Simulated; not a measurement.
Computed with an electronic-structure code on PBE0-D4/def2-TZVP structures; ΔE is electronic, products minus reactants. CCSD(T)/CBS is the MP2 limit (def2-TZVPP, def2-QZVPP) plus CCSD(T) − MP2 in def2-TZVPP, frozen cores. This one scheme is used for every species. DFT in def2-TZVPP. B3LYP here is the variant with VWN-RPA as its local correlation; programs differ in this. One conformer a species, not always the lowest.

`C=C[Si@H](O)[Si@@H](O)Cl` → `C=C[SiH](O)O` + `[SiH]Cl`  (silylene formation by 1,1-elimination)

```json
{"level": "PBE0-D4", "ΔE (kJ/mol)": "187.0", "difference from CCSD(T)/CBS": "17.9"}
{"level": "ωB97X-V", "ΔE (kJ/mol)": "181.8", "difference from CCSD(T)/CBS": "12.7"}
{"level": "ωB97M-V", "ΔE (kJ/mol)": "158.8", "difference from CCSD(T)/CBS": "-10.3"}
{"level": "B2PLYP", "ΔE (kJ/mol)": "157.7", "difference from CCSD(T)/CBS": "-11.4"}
{"level": "PBE0", "ΔE (kJ/mol)": "175.0", "difference from CCSD(T)/CBS": "5.9"}
{"level": "B3LYP", "ΔE (kJ/mol)": "145.7", "difference from CCSD(T)/CBS": "-23.4"}
{"level": "SCS-MP2/def2-TZVPP", "ΔE (kJ/mol)": "165.5", "difference from CCSD(T)/CBS": "-3.6"}
{"level": "CCSD/def2-TZVPP", "ΔE (kJ/mol)": "158.2", "difference from CCSD(T)/CBS": "-10.9"}
{"level": "HF/def2-QZVPP", "ΔE (kJ/mol)": "144.1", "difference from CCSD(T)/CBS": "-25.0"}
{"level": "MP2/def2-QZVPP", "ΔE (kJ/mol)": "180.5", "difference from CCSD(T)/CBS": "11.4"}
{"level": "CCSD(T)/CBS", "ΔE (kJ/mol)": "169.1", "difference from CCSD(T)/CBS": "0"}
```

Largest T1 diagnostic among the species: 0.013.

In def2-TZVPP, CCSD(T) changes the Hartree–Fock value by +18.0 kJ/mol (the triples alone add +4.1 kJ/mol) and MP2 changes it by +32.4 kJ/mol. The D4 term adds +20.7 kJ/mol with B3LYP and +12.0 kJ/mol with PBE0; it sums over pairs of atoms, weighted by their polarisabilities, and B3LYP, whose exchange is more repulsive, gets the larger term. From PBE to PBE0 (25 % exact exchange), in def2-TZVPP and without D4, ΔE moves by +8.8 kJ/mol.

CCSD(T)/CBS has its own doubt, a few kJ/mol and more with outer-core shells, so smaller differences from it don't rank the levels.

Wall times of runs on species here (3 to 14 atoms): PBE0-D4/def2-TZVPP single point (3 runs), 0.91 to 2.5 s each on 2 to 4 threads, plus one NVIDIA H100 GPU for one of the runs; wB97M-V/def2-TZVPP single point (3 runs), 3.6 to 9.5 s each on 2 to 4 threads, plus one NVIDIA H100 GPU for one of the runs; MP2/def2-QZVPP single point (2 runs), 3.9 to 20 s each on 2 to 4 threads, plus one NVIDIA H100 GPU for one of the runs; PBE0-D4/def2-TZVP vibrational analysis (2 runs), 11 s to 2.1 min each on 2 to 4 threads. They ran on AMD EPYC 7R13 or Arm Neoverse V2 (where recorded). Some hosts and some GPUs were shared, and the program was a development build.
